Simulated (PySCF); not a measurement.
All values below come from PySCF with PBE-D3(BJ)/def2-TZVP // CAM-B3LYP-D3(BJ)/def2-SVP. Gas-phase values, no solvent. One relaxed conformer stands for a flexible species; it need not be the lowest. 

Reference species (SMILES): `C[O][In]([O]C)[O]C` (neutral, multiplicity 1).

- LUMO = -2.81 eV
- HOMO–LUMO gap = 3.25 eV
- S1 oscillator strength = 0.000

Changed species: `[CH2](C)[In]([CH2]C)[CH2]C` (3 of 3 OCH3 replaced by C2H5; the reference has 0 of 3 OCH3 replaced by C2H5).

### Question
Predict the effect on the LUMO, HOMO–LUMO gap and S1 oscillator strength.

### Answer
the LUMO rises by 1.19 eV, to -1.62 eV; the HOMO–LUMO gap rises by 0.46 eV, to 3.71 eV; the S1 oscillator strength is nearly the same.
